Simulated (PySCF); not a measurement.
PySCF job for Al(Me)3 cation (C3H9Al), SMILES [Al]([CH3])([CH3])[CH3] (connectivity only; charge and spin as stated), charge +1, multiplicity 2, ωB97X/def2-TZVP. Geometry: B3LYP-D3(BJ)/def2-SVP. The multiplicity is an assumed one; no other spin state was optimised. The isomer is the one that the SMILES or the coordinates give; other isomers of the formula were not compared.

```python
import numpy as np
from pyscf import gto, scf, dft, lo
from pyscf.data import radii
from pyscf.prop.polarizability import uks as pol

mol = gto.M(
    atom='''
    Al   -0.21802005    0.02379727   -0.15043070
    C    -1.27967315   -1.58350756   -0.08807395
    H    -0.76295484   -2.42047615   -0.58774930
    H    -2.23425082   -1.40190757   -0.61273644
    H    -1.50193010   -1.89000519    0.94734002
    C     0.01597652    1.82901418   -0.82264862
    H     0.91515339    1.90909574   -1.45465124
    H     0.09176934    2.56225020   -0.00388472
    H    -0.87732116    2.05657758   -1.43280764
    C     1.59921643   -0.27486036    1.13660503
    H     2.24277624    0.58846445    0.93965460
    H     1.89541546   -1.24497615    0.71492618
    H     1.05248429   -0.29226510    2.09021296
    ''',
    basis='def2-TZVP',
    charge=1,
    spin=1,
    max_memory=1600,
    verbose=4,
)
mf = dft.UKS(mol, xc='wb97x').density_fit(auxbasis='def2-universal-jkfit')
mf.grids.level = 3
mf.conv_tol = 1e-10
mf.max_cycle = 100
mf.kernel()
fine, coarse = mf.grids, dft.Grids(mol).set(level=1).build(with_non0tab=True)
for _ in range(3):  # follow internal instabilities
    mf.grids = coarse
    mo, _, stable, _ = mf.stability(return_status=True, nroots=4)
    mf.grids = fine
    if stable:
        break
    mf.kernel(mf.make_rdm1(mo, mf.mo_occ))
mf.analyze()

# [left out here: the lines that compute and print the populations, bond orders and multipoles]
```

Program output:

```
[...]
spin_pop of  9 C 4f+2     -0.00003
spin_pop of  9 C 4f+3      0.00007
spin_pop of  10 H 1s       -0.01766
spin_pop of  10 H 2s       -0.00007
spin_pop of  10 H 3s        0.00010
spin_pop of  10 H 2px      -0.00005
spin_pop of  10 H 2py       0.00005
spin_pop of  10 H 2pz       0.00005
spin_pop of  11 H 1s       -0.01167
spin_pop of  11 H 2s       -0.00004
spin_pop of  11 H 3s        0.00012
spin_pop of  11 H 2px      -0.00002
spin_pop of  11 H 2py      -0.00002
spin_pop of  11 H 2pz       0.00015
spin_pop of  12 H 1s       -0.01216
spin_pop of  12 H 2s       -0.00005
spin_pop of  12 H 3s        0.00012
spin_pop of  12 H 2px       0.00021
spin_pop of  12 H 2py       0.00001
spin_pop of  12 H 2pz      -0.00011
 ** Mulliken Spin Density (per atom)  **
spin density of  0 Al =      0.08332
spin density of  1 C =      0.04371
spin density of  2 H =     -0.00153
spin density of  3 H =      0.00749
spin density of  4 H =     -0.00149
spin density of  5 C =      0.09630
spin density of  6 H =     -0.00309
spin density of  7 H =     -0.00312
spin density of  8 H =      0.01199
spin density of  9 C =      0.80748
spin density of  10 H =     -0.01758
spin density of  11 H =     -0.01149
spin density of  12 H =     -0.01198
 ** Mulliken pop alpha/beta on meta-lowdin orthogonal AOs **
 ** Mulliken pop       alpha | beta **
pop of  0 Al 1s        0.99999 | 0.99999
pop of  0 Al 2s        0.99975 | 0.99975
pop of  0 Al 3s        0.44128 | 0.46934
pop of  0 Al 4s        0.00231 | 0.00200
pop of  0 Al 5s        0.00008 | 0.00008
pop of  0 Al 2px       0.99990 | 0.99989
pop of  0 Al 2py       0.99993 | 0.99992
pop of  0 Al 2pz       0.99989 | 0.99988
pop of  0 Al 3px       0.18119 | 0.11219
pop of  0 Al 3py       0.27979 | 0.28496
pop of  0 Al 3pz       0.11065 | 0.07321
pop of  0 Al 4px       0.00311 | 0.00160
pop of  0 Al 4py       0.00370 | 0.00356
pop of  0 Al 4pz       0.00209 | 0.00121
pop of  0 Al 5px       0.00033 | 0.00019
pop of  0 Al 5py       0.00018 | 0.00018
pop of  0 Al 5pz       0.00028 | 0.00020
pop of  0 Al 6px       0.00008 | 0.00006
pop of  0 Al 6py       0.00021 | 0.00018
pop of  0 Al 6pz       0.00005 | 0.00003
pop of  0 Al 3dxy      0.00158 | 0.00123
pop of  0 Al 3dyz      0.00137 | 0.00113
pop of  0 Al 3dz^2     0.00075 | 0.00071
pop of  0 Al 3dxz      0.00354 | 0.00033
pop of  0 Al 3dx2-y2    0.00301 | 0.00091
pop of  0 Al 4dxy      0.00058 | 0.00044
pop of  0 Al 4dyz      0.00036 | 0.00031
pop of  0 Al 4dz^2     0.00026 | 0.00019
pop of  0 Al 4dxz      0.00039 | 0.00017
pop of  0 Al 4dx2-y2    0.00077 | 0.00039
pop of  0 Al 4f-3      0.00009 | 0.00006
pop of  0 Al 4f-2      0.00005 | 0.00005
pop of  0 Al 4f-1      0.00007 | 0.00007
pop of  0 Al 4f+0      0.00006 | 0.00006
pop of  0 Al 4f+1      0.00005 | 0.00003
pop of  0 Al 4f+2      0.00020 | 0.00008
pop of  0 Al 4f+3      0.00011 | 0.00010
pop of  1 C 1s        0.99995 | 0.99995
pop of  1 C 2s        0.53606 | 0.53165
pop of  1 C 3s        0.00049 | 0.00047
pop of  1 C 4s        0.00134 | 0.00122
pop of  1 C 5s        0.00011 | 0.00009
pop of  1 C 2px       0.59590 | 0.57708
pop of  1 C 2py       0.61549 | 0.59796
pop of  1 C 2pz       0.57683 | 0.57494
pop of  1 C 3px       0.00072 | 0.00049
pop of  1 C 3py       0.00071 | 0.00072
pop of  1 C 3pz       0.00049 | 0.00037
pop of  1 C 4px       0.00015 | 0.00015
pop of  1 C 4py       0.00038 | 0.00020
pop of  1 C 4pz       0.00015 | 0.00012
pop of  1 C 3dxy      0.00079 | 0.00070
pop of  1 C 3dyz      0.00023 | 0.00021
pop of  1 C 3dz^2     0.00075 | 0.00070
pop of  1 C 3dxz      0.00051 | 0.00049
pop of  1 C 3dx2-y2    0.00020 | 0.00014
pop of  1 C 4dxy      0.00011 | 0.00009
pop of  1 C 4dyz      0.00020 | 0.00018
pop of  1 C 4dz^2     0.00005 | 0.00004
pop of  1 C 4dxz      0.00010 | 0.00010
pop of  1 C 4dx2-y2    0.00027 | 0.00025
pop of  1 C 4f-3      0.00002 | 0.00001
pop of  1 C 4f-2      0.00014 | 0.00014
pop of  1 C 4f-1      0.00011 | 0.00011
pop of  1 C 4f+0      0.00033 | 0.00033
pop of  1 C 4f+1      0.00006 | 0.00006
pop of  1 C 4f+2      0.00004 | 0.00003
pop of  1 C 4f+3      0.00030 | 0.00028
pop of  2 H 1s        0.41429 | 0.41580
pop of  2 H 2s        0.00215 | 0.00217
pop of  2 H 3s        0.00119 | 0.00119
pop of  2 H 2px       0.00007 | 0.00006
pop of  2 H 2py       0.00031 | 0.00031
pop of  2 H 2pz       0.00007 | 0.00007
pop of  3 H 1s        0.41680 | 0.40946
pop of  3 H 2s        0.00221 | 0.00208
pop of  3 H 3s        0.00120 | 0.00118
pop of  3 H 2px       0.00032 | 0.00032
pop of  3 H 2py       0.00005 | 0.00005
pop of  3 H 2pz       0.00008 | 0.00007
pop of  4 H 1s        0.41491 | 0.41641
pop of  4 H 2s        0.00220 | 0.00220
pop of  4 H 3s        0.00120 | 0.00119
pop of  4 H 2px       0.00006 | 0.00005
pop of  4 H 2py       0.00010 | 0.00010
pop of  4 H 2pz       0.00028 | 0.00028
pop of  5 C 1s        0.99995 | 0.99996
pop of  5 C 2s        0.54008 | 0.52975
pop of  5 C 3s        0.00050 | 0.00048
pop of  5 C 4s        0.00138 | 0.00113
pop of  5 C 5s        0.00012 | 0.00008
pop of  5 C 2px       0.57724 | 0.57501
pop of  5 C 2py       0.63629 | 0.57284
pop of  5 C 2pz       0.58823 | 0.56929
pop of  5 C 3px       0.00051 | 0.00039
pop of  5 C 3py       0.00083 | 0.00081
pop of  5 C 3pz       0.00053 | 0.00043
pop of  5 C 4px       0.00022 | 0.00013
pop of  5 C 4py       0.00040 | 0.00017
pop of  5 C 4pz       0.00013 | 0.00012
pop of  5 C 3dxy      0.00019 | 0.00013
pop of  5 C 3dyz      0.00042 | 0.00039
pop of  5 C 3dz^2     0.00050 | 0.00043
pop of  5 C 3dxz      0.00066 | 0.00061
pop of  5 C 3dx2-y2    0.00082 | 0.00064
pop of  5 C 4dxy      0.00020 | 0.00018
pop of  5 C 4dyz      0.00020 | 0.00020
pop of  5 C 4dz^2     0.00005 | 0.00005
pop of  5 C 4dxz      0.00010 | 0.00011
pop of  5 C 4dx2-y2    0.00014 | 0.00012
pop of  5 C 4f-3      0.00007 | 0.00004
pop of  5 C 4f-2      0.00004 | 0.00003
pop of  5 C 4f-1      0.00012 | 0.00012
pop of  5 C 4f+0      0.00004 | 0.00003
pop of  5 C 4f+1      0.00001 | 0.00000
pop of  5 C 4f+2      0.00071 | 0.00069
pop of  5 C 4f+3      0.00001 | 0.00001
pop of  6 H 1s        0.41339 | 0.41646
pop of  6 H 2s        0.00220 | 0.00223
pop of  6 H 3s        0.00123 | 0.00122
pop of  6 H 2px       0.00022 | 0.00023
pop of  6 H 2py       0.00007 | 0.00007
pop of  6 H 2pz       0.00015 | 0.00015
pop of  7 H 1s        0.41353 | 0.41663
pop of  7 H 2s        0.00222 | 0.00224
pop of  7 H 3s        0.00123 | 0.00122
pop of  7 H 2px       0.00000 | 0.00000
pop of  7 H 2py       0.00028 | 0.00027
pop of  7 H 2pz       0.00016 | 0.00017
pop of  8 H 1s        0.41873 | 0.40694
pop of  8 H 2s        0.00223 | 0.00208
pop of  8 H 3s        0.00120 | 0.00117
pop of  8 H 2px       0.00024 | 0.00020
pop of  8 H 2py       0.00010 | 0.00012
pop of  8 H 2pz       0.00014 | 0.00014
pop of  9 C 1s        0.99995 | 0.99996
pop of  9 C 2s        0.57869 | 0.54204
pop of  9 C 3s        0.00098 | 0.00076
pop of  9 C 4s        0.00128 | 0.00047
pop of  9 C 5s        0.00012 | 0.00001
pop of  9 C 2px       0.69623 | 0.28343
pop of  9 C 2py       0.60767 | 0.54892
pop of  9 C 2pz       0.66473 | 0.36931
pop of  9 C 3px       0.00128 | 0.00113
pop of  9 C 3py       0.00172 | 0.00151
pop of  9 C 3pz       0.00146 | 0.00123
pop of  9 C 4px       0.00069 | 0.00011
pop of  9 C 4py       0.00042 | 0.00033
pop of  9 C 4pz       0.00045 | 0.00012
pop of  9 C 3dxy      0.00045 | 0.00048
pop of  9 C 3dyz      0.00085 | 0.00082
pop of  9 C 3dz^2     0.00020 | 0.00023
pop of  9 C 3dxz      0.00144 | 0.00092
pop of  9 C 3dx2-y2    0.00130 | 0.00077
pop of  9 C 4dxy      0.00015 | 0.00015
pop of  9 C 4dyz      0.00002 | 0.00002
pop of  9 C 4dz^2     0.00014 | 0.00015
pop of  9 C 4dxz      0.00011 | 0.00008
pop of  9 C 4dx2-y2    0.00011 | 0.00007
pop of  9 C 4f-3      0.00008 | 0.00007
pop of  9 C 4f-2      0.00002 | 0.00006
pop of  9 C 4f-1      0.00002 | 0.00003
pop of  9 C 4f+0      0.00019 | 0.00014
pop of  9 C 4f+1      0.00025 | 0.00024
pop of  9 C 4f+2      0.00008 | 0.00011
pop of  9 C 4f+3      0.00032 | 0.00024
pop of  10 H 1s        0.39334 | 0.41100
pop of  10 H 2s        0.00308 | 0.00315
pop of  10 H 3s        0.00173 | 0.00163
pop of  10 H 2px       0.00020 | 0.00025
pop of  10 H 2py       0.00034 | 0.00029
pop of  10 H 2pz       0.00006 | 0.00001
pop of  11 H 1s        0.39630 | 0.40797
pop of  11 H 2s        0.00292 | 0.00296
pop of  11 H 3s        0.00162 | 0.00150
pop of  11 H 2px       0.00012 | 0.00013
pop of  11 H 2py       0.00041 | 0.00043
pop of  11 H 2pz       0.00017 | 0.00002
pop of  12 H 1s        0.39667 | 0.40883
pop of  12 H 2s        0.00287 | 0.00292
pop of  12 H 3s        0.00158 | 0.00146
pop of  12 H 2px       0.00024 | 0.00003
pop of  12 H 2py       0.00002 | 0.00001
pop of  12 H 2pz       0.00045 | 0.00056
In total            20.00000 | 19.00000
 [note: PySCF takes these on meta-Lowdin orbitals]
 ** Mulliken atomic charges   ( Nelec_alpha | Nelec_beta ) **
charge of  0Al =      1.00726  (     6.03803      5.95471 )
charge of  1C =     -0.62224  (     3.33298      3.28927 )
charge of  2H =      0.16231  (     0.41808      0.41961 )
charge of  3H =      0.16617  (     0.42066      0.41317 )
charge of  4H =      0.16102  (     0.41874      0.42024 )
charge of  5C =     -0.60507  (     3.35069      3.25439 )
charge of  6H =      0.16239  (     0.41726      0.42035 )
charge of  7H =      0.16205  (     0.41742      0.42054 )
charge of  8H =      0.16670  (     0.42264      0.41066 )
charge of  9C =     -0.31530  (     3.56139      2.75391 )
charge of  10H =      0.18493  (     0.39874      0.41633 )
charge of  11H =      0.18545  (     0.40153      0.41302 )
charge of  12H =      0.18434  (     0.40184      0.41382 )

WARN: System has nonzero charge 1; the dipole moment is origin-dependent.
Location of origin: [0. 0. 0.]

Dipole moment(X, Y, Z, Debye):  1.44550, -0.23764,  1.02590
Mulliken charges [ 0.6348 -0.5111  0.1811  0.1842  0.1773 -0.5145  0.1832  0.1821  0.1847
 -0.3427  0.214   0.2141  0.2129] spin [ 0.127   0.0404 -0.0012  0.0063 -0.0013  0.0849 -0.0022 -0.0022  0.0114
  0.7466 -0.0067 -0.0013 -0.0017]
lowdin charges [ 0.4844 -0.4327  0.1627  0.166   0.1611 -0.4175  0.1614  0.1609  0.1675
 -0.0937  0.154   0.1625  0.1635] spin [ 1.565e-01  3.380e-02 -4.000e-04  5.800e-03 -4.000e-04  7.320e-02
 -6.000e-04 -7.000e-04  1.020e-02  7.016e-01  3.400e-03  8.900e-03
  8.600e-03]
meta_lowdin charges [ 1.0073 -0.6222  0.1623  0.1662  0.161  -0.6051  0.1624  0.162   0.1667
 -0.3153  0.1849  0.1854  0.1843] spin [ 0.0833  0.0437 -0.0015  0.0075 -0.0015  0.0963 -0.0031 -0.0031  0.012
  0.8075 -0.0176 -0.0115 -0.012 ]
bond order Al1-C2: Mayer 1.105, Wiberg (Lowdin) 1.237
bond order Al1-H3: Mayer 0.039, Wiberg (Lowdin) 0.124
bond order C2-H3: Mayer 0.915, Wiberg (Lowdin) 0.867
bond order Al1-H4: Mayer 0.033, Wiberg (Lowdin) 0.126
bond order C2-H4: Mayer 0.914, Wiberg (Lowdin) 0.861
bond order Al1-H5: Mayer 0.036, Wiberg (Lowdin) 0.122
bond order C2-H5: Mayer 0.917, Wiberg (Lowdin) 0.869
bond order Al1-C6: Mayer 1.083, Wiberg (Lowdin) 1.211
bond order Al1-H7: Mayer 0.036, Wiberg (Lowdin) 0.120
bond order C6-H7: Mayer 0.916, Wiberg (Lowdin) 0.871
bond order Al1-H8: Mayer 0.034, Wiberg (Lowdin) 0.119
bond order C6-H8: Mayer 0.917, Wiberg (Lowdin) 0.872
bond order Al1-H9: Mayer 0.034, Wiberg (Lowdin) 0.127
bond order C6-H9: Mayer 0.911, Wiberg (Lowdin) 0.857
bond order Al1-C10: Mayer 0.470, Wiberg (Lowdin) 0.662
bond order C6-C10: Mayer 0.035, Wiberg (Lowdin) 0.106
bond order C10-H11: Mayer 0.928, Wiberg (Lowdin) 0.920
bond order C10-H12: Mayer 0.915, Wiberg (Lowdin) 0.902
bond order C10-H13: Mayer 0.911, Wiberg (Lowdin) 0.899
dipole / D [ 1.4455 -0.2376  1.0259] traceless quadrupole (Buckingham) / D A [[ 2.5712 -0.383   4.4117]
 [-0.383  -1.8312 -1.2356]
 [ 4.4117 -1.2356 -0.74  ]]
ESP charges [ 0.9467 -0.7238  0.198   0.2194  0.189  -0.6901  0.193   0.1878  0.2144
 -0.3679  0.2075  0.2108  0.215 ]
Isotropic polarizability 63.1879675664
Polarizability anisotropy 15.5660667486
 [note: this printed value uses the diagonal elements only and depends on the axes; the off-diagonal elements here (xy 4.67, xz 6.78, yz -8.77 bohr^3) make the true, rotation-invariant anisotropy larger]
```

The run converged.
